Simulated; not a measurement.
A geometry relaxed with B3LYP-D3(BJ)/def2-TZVP, charge 0, multiplicity 1:

```xyz
12

H     -2.0476    -1.1013     0.1892
H      2.4858     0.8138     0.9123
C     -0.1129    -0.1133     0.7035
H     -0.2997    -0.3202     1.7519
H     -1.7992     1.3494     0.7172
H     -0.9269    -0.9069    -1.2269
Si     1.6656    -0.1799     0.1759
H      1.7368     0.1255    -1.2754
H     -0.6792     1.5384    -0.7002
C     -1.2095    -0.5678    -0.2384
C     -1.0621     0.8868     0.0750
H      2.2489    -1.5245     0.4085
```

**Question.** Write the SMILES of this molecule.

**Answer.** `[SiH3]C1CC1`
